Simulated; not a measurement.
Program: an electronic-structure code.

Input:

```yaml
accuracy: low
crystal:
  lattice:
    - [8.862095, 0.0, 0.0]
    - [0.0, 8.862095, 0.0]
    - [0.0, 0.0, 8.862095]
  atoms:
    - { symbol: C, position: [0.03642274, 0.51279758, 0.28291501] }
    - { symbol: O, position: [0.06059776, 0.60549131, 0.19424587] }
    - { symbol: O, position: [0.02786837, 0.4321601, 0.38814023] }
    - { symbol: C, position: [0.05769729, 0.81770497, 0.77258036] }
    - { symbol: O, position: [0.16457252, 0.73599387, 0.77307633] }
    - { symbol: O, position: [-0.05337926, 0.88583248, 0.76442767] }
    - { symbol: C, position: [0.54984139, -0.00396648, 0.35246673] }
    - { symbol: O, position: [0.49667876, -0.05568703, 0.46176051] }
    - { symbol: O, position: [0.58314477, 0.06266299, 0.23937268] }
    - { symbol: C, position: [0.36243177, 0.53593846, 0.77649926] }
    - { symbol: O, position: [0.26827245, 0.44732216, 0.74791003] }
    - { symbol: O, position: [0.45638914, 0.6272943, 0.77319368] }
    - { symbol: C, position: [0.4913427, 0.17915489, 0.91613746] }
    - { symbol: O, position: [0.53982601, 0.2810614, 0.97541481] }
    - { symbol: O, position: [0.42780093, 0.0683296, 0.86806931] }
    - { symbol: O, position: [0.2732022, 0.90833342, 0.28023691] }
    - { symbol: C, position: [0.25585857, 0.93846354, 0.15179946] }
    - { symbol: H, position: [0.34358114, 0.93394584, 0.05476819] }
    - { symbol: H, position: [0.14169991, 0.99172777, 0.12229011] }
    - { symbol: O, position: [0.65617333, 0.52608034, 0.22836872] }
    - { symbol: C, position: [0.63802585, 0.65617233, 0.17655705] }
    - { symbol: H, position: [0.72635413, 0.70208724, 0.09804241] }
    - { symbol: H, position: [0.52923973, 0.72351699, 0.20396058] }
    - { symbol: O, position: [0.70972431, 0.12711267, 0.58454316] }
    - { symbol: C, position: [0.74510921, 0.24624882, 0.53212577] }
    - { symbol: H, position: [0.66834915, 0.36215032, 0.53867092] }
    - { symbol: H, position: [0.83325695, 0.26364303, 0.45020766] }
    - { symbol: O, position: [0.91199882, 0.32925153, 1.00730419] }
    - { symbol: C, position: [0.83364435, 0.38374684, 0.91721193] }
    - { symbol: H, position: [0.85065484, 0.4963974, 0.86632313] }
    - { symbol: H, position: [0.75302751, 0.31960184, 0.84792277] }
    - { symbol: O, position: [0.93261466, 0.01973127, 0.23826472] }
    - { symbol: C, position: [0.87410213, 0.07464124, 0.12105818] }
    - { symbol: H, position: [0.7693276, 0.14373203, 0.10937524] }
    - { symbol: H, position: [0.94050167, 0.05490484, 0.01742029] }
    - { symbol: O, position: [-0.01130218, 0.35736011, 0.68366998] }
    - { symbol: C, position: [0.04540188, 0.2400739, 0.71479936] }
    - { symbol: H, position: [0.07157851, 0.15550549, 0.63475128] }
    - { symbol: H, position: [0.04666007, 0.19966623, 0.83890914] }
basis:
  ecutwfc: 420.0
kpoints:
  mp_grid: { grid: [1, 1, 1] }
hamiltonian:
  xc: lda
scf:
  occupations: { method: fermi_dirac, width: 0.05 }
  lower_state_search: "off"
  max_iter: 59
md:
  timestep: 0.75
  n_steps: 25
  ensemble: nvt_langevin
  initial_velocities: maxwell_boltzmann
  seed: 5731
  masses: [{ species: H, mass: 2.014 }]
```

Run as:

```bash
$ dft run input.yaml --threads 1 --pin off --max-ram 3072MiB --backend cpu --events-out ev --progress --plain --runs-dir out
```

Task: What does the program answer?

Result: The input was rejected before any iteration.

```
Error: invalid value for `md.temperature`: is required — the nvt_* ensembles, npt_langevin and the maxwell_boltzmann velocity draw need a target temperature in K
```

Timing: the LDA dynamics run behind this (39 atoms in its input) lasted 0.03 s of wall time on one thread of Arm Neoverse V1. The host was shared, so the time is rough. The program was a development build.
